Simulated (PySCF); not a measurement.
A GIAO shielding run with PySCF 2.14.0 with density-fitted response routines (density fitting, scalar relativity only through the core potential, gas phase) on ZrF4(en) (SMILES [F][Zr]1([F])([F])([F])<-[NH2]CC[NH2]->1):

```
$ OMP_NUM_THREADS=1 python probes_run.py task.json out

{"job": {"kind": "nmr", "xc": "PBE0", "basis": {"default": "pcSseg-1", "Zr": "def2-TZVP"}}, "charge": 0, "multiplicity": 1}
Zr    -1.293201    -1.316966     0.010814
F     -0.876754    -0.923599     1.883955
F     -0.913981    -0.897961    -1.864931
N      1.101650    -0.917542     0.011889
C      1.397736     0.467086    -0.356984
C      0.441612     1.411119     0.351076
N     -0.940065     1.084531    -0.001503
H      1.397022    -1.116432     0.968496
H      1.579788    -1.573151    -0.605180
H      2.437839     0.755356    -0.125955
H      1.263253     0.554024    -1.446042
H      0.542005     1.289847     1.440559
H      0.707064     2.454361     0.107068
H     -1.156531     1.373255    -0.956331
H     -1.598748     1.550051     0.621793
F     -3.191734    -0.986686     0.017804
F     -0.925494    -3.207892     0.003721
```

Hardware: 1 thread of an Arm Neoverse V1, shared host. The job also computes population analyses, field gradients.

Task: How large is the calculation?

Result: 82 electrons, 216 basis functions and 1161 auxiliary functions.

Task: How long does it take, and how much memory does it need?

Result: 73 s of wall time, with 13 SCF cycles and 4 response iterations; peak memory 1.3 GiB. Times on a shared host scatter by some tens of per cent.

Task: And these other runs on the same molecule and hardware: GIAO shielding at KT2/pcSseg-1 (def2-TZVP on Zr)?

Result: KT2/pcSseg-1 (def2-TZVP on Zr): 216 functions, 67 s.
